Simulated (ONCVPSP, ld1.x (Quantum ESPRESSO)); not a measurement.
# Hardness and transferability of assorted potentials

Generated with ld1.x 7.5 (TM, RRKJ, ultrasoft, PAW), atompaw 4.2 or ONCVPSP 4.0.1. The cutoff is in Ry: for ld1.x and atompaw files where the sum of valence levels is converged to 10 mRy in a Bessel basis, for ONCV files where the hardest occupied wave has 1 mHa per electron of residual kinetic energy. The error is the largest all-electron minus pseudo excitation energy over each file’s own test configurations (ionisations up to +4, promotions, holes and added fractions of an electron), all of which were solved. The labels leave out finer settings (local radius, basis sizes, second energies), which also bear on the numbers. Spin-polarised tests are not counted. The rows are a selection from randomly drawn settings: files with unsolved tests, undetermined cutoffs or missed reference levels are left out.

A true bound ghost makes a file unfit for plane-wave use even where its test errors are small: the radial tests pick states by their node count and pass the ghost by.

```tsv
element	potential	cutoff (Ry)	largest error (meV)	bound ghosts
Fe	ONCV, LDA (Perdew-Wang 92), scalar-relativistic, rc 1.35/1.35/1.50 (spd), local smoothed, core correction yes, reference 3s2 3p6 3d6 4s1, qcut 8.7/12.8/10.7, projectors 2/2/2	88	+29	none
Ni	ONCV, LDA (Perdew-Zunger), scalar-relativistic, rc 1.05/0.75/1.40 (spd), local smoothed, core correction yes, reference 3s2 3p6 3d8 4s1.75, qcut 14.7/10.3/9.7, projectors 2/3/1	128	+197	none
Ga	RRKJ, PBE, non-relativistic, rc 1.70/2.15 (sp), local smoothed, core correction no, reference 4s1.5 4p1.5	40	+65	none
Br	ONCV, PBE, scalar-relativistic, rc 1.50/1.60/1.70 (spd), local smoothed, core correction yes, reference 4s2 4p4.5, qcut 4.1/5.5/6.1, projectors 2/2/1	80	-688	none
Pu	ONCV, LDA (Perdew-Wang 92), scalar-relativistic, rc 1.90/3.05/2.80/1.65 (spdf), local smoothed, core correction yes, reference 5f6 6s2 6p6 7s1 7p1, qcut 5.5/4.3/3.2/9.9, projectors 2/2/2/3	80	-11	none
Cf	ONCV, PBE, scalar-relativistic, rc 2.35/2.30/1.90/1.05 (spdf), local smoothed, core correction yes, reference 5f10 6s2 6p6 7s2, qcut 5.2/6.8/4.6/12, projectors 2/1/1/2	141	+65	s, p, d
Fm	ONCV, PBEsol, scalar-relativistic, rc 1.80/1.60/1.65/1.45 (spdf), local smoothed, core correction yes, reference 5f12 6s2 6p6 7s0.5, qcut 7.1/5.5/6.2/13.8, projectors 2/2/2/1	136	+9.3	s, d
```

**Question.** Fill in the row for I: ONCV, PBEsol, scalar-relativistic, rc 1.15/1.30/1.15 (spd), local d, core correction yes, reference 4s2 4p6 4d10 5s1.75 5p5.25, qcut 11.1/11.1/13.6, projectors 2/2/0.

**Answer.** cutoff 117 Ry, largest error -7.1 meV, bound ghosts: none.

**Question.** Fill in the row for Br: RRKJ, LDA (PZ), scalar-relativistic, rc 1.15/1.25/0.80 (spd), local s, core correction no, reference 3d10 4s2 4p5.

**Answer.** cutoff 300 Ry, largest error -1955 meV, bound ghosts: p.

**Question.** Fill in the row for Ce: ONCV, LDA (Perdew-Wang 92), scalar-relativistic, rc 2.55/1.85/3.55/1.60 (spdf), local smoothed, core correction yes, reference 4f1 5s2 5p6 5d1 6s2, qcut 4.7/5.1/5.3/11.2, projectors 2/2/2/2.

**Answer.** cutoff 102 Ry, largest error -44 meV, bound ghosts: none.

Cost: 10 timed runs behind this took 2.4 to 12 s of wall time each (median 3.8 s), on one thread (processor not recorded).
